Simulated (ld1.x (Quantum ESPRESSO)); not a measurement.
## Debugging a pseudopotential input (Cf, ld1.x (Quantum ESPRESSO) 7.5)

Command:

```bash
ld1.x < Cf.in > Cf.out
```

Input:

```
&input
   title='Cf', zed=98., rel=1, dft='BP', iswitch=3, xmin=-4.5,
   config='[Rn] 5f9 6d0 7s0 7p0',
   nld=4, rlderiv=3.60, eminld=-6.0, emaxld=5.0, deld=0.02
 /
 &inputp
   pseudotype=2, tm=.true., lloc=-2, rcloc=3.20,
   nlcc=.false.,
   file_pseudopw='Cf.UPF', file_wfcaegen='ae.wfc', file_wfcncgen='nc.wfc', file_beta='beta', file_chi='chi'
 /
4
7S  1  0   0.00   0.00  2.45  2.45  0.0
6P  2  1   6.00   0.00  1.50  1.50  0.0
6D  3  2   0.00   0.00  3.30  3.30  0.0
5F  4  3   9.00   0.00  0.90  0.90  0.0
 &test
   configts(1)='5f9 6p6 6d0 7s0 7p0'
 /
```

This is an input that runs to its end, with one change: mesh start xmin=-4.5.

Problem. How does the run end?

Solution. The program runs through. The occupied levels of the test differ from the all-electron ones by at most 0.00055 Ry (unchanged input: 0.00055 Ry).

```
      Wfc   5F  rcut= 0.896  Using Troullier-Martins method

     ------------------- End of pseudopotential generation -------------------

     Computing logarithmic derivative in   3.61034
     Computing logarithmic derivative in   3.61034
     Computing the partial wave expansion
     R is outside the sphere for l=    0 j= 0.00
     R is outside the sphere for l=    1 j= 0.00
     R is outside the sphere for l=    2 j= 0.00
     R is outside the sphere for l=    3 j= 0.00

     ---------------------- Testing the pseudopotential ----------------------

     Cf
     scalar relativistic calculation

     atomic number is 98.00   valence charge is 18.00
     dft =BP   lsd =0 sic =0 latt =0  beta=0.20 tr2=1.0E-14
     mesh =1097 r(mesh) = 100.99111 xmin = -4.50 dx = 0.01250

     n l     nl             e AE (Ry)        e PS (Ry)    De AE-PS (Ry)
     4 3     5F   1( 9.00)       -2.42109       -2.42054       -0.00055
     2 1     6P   1( 6.00)       -3.78791       -3.78793        0.00002
     3 2     6D   1( 0.00)       -1.71493       -1.71493        0.00000
     1 0     7S   1( 0.00)       -1.73829       -1.73829       -0.00000
     3 1     7P   1( 0.00)       -1.21652       -1.17258       -0.04394  !

     eps = 5.4E-17  iter =  7

     Etot =  -65886.857836 Ry,  -32943.428918 Ha, -896436.368555 eV
     Etotps =  -192.022964 Ry,     -96.011482 Ha,   -2612.605519 eV

     Ekin =     173.847848 Ry,      86.923924 Ha,    2365.320464 eV
     Encl =    -337.823384 Ry,    -168.911692 Ha,   -4596.321292 eV
     Ehrt =     153.402675 Ry,      76.701337 Ha,    2087.149719 eV
     Ecxc =     -19.719188 Ry,      -9.859594 Ha,    -268.293225 eV
     Epseu=    -161.730914 Ry,     -80.865457 Ha,   -2200.461186 eV

     ---------------------- End of pseudopotential test ----------------------
```

Of two timed runs behind this, the shorter took 0.79 s of wall time and the longer 4.8 s, on one thread (processor not recorded).
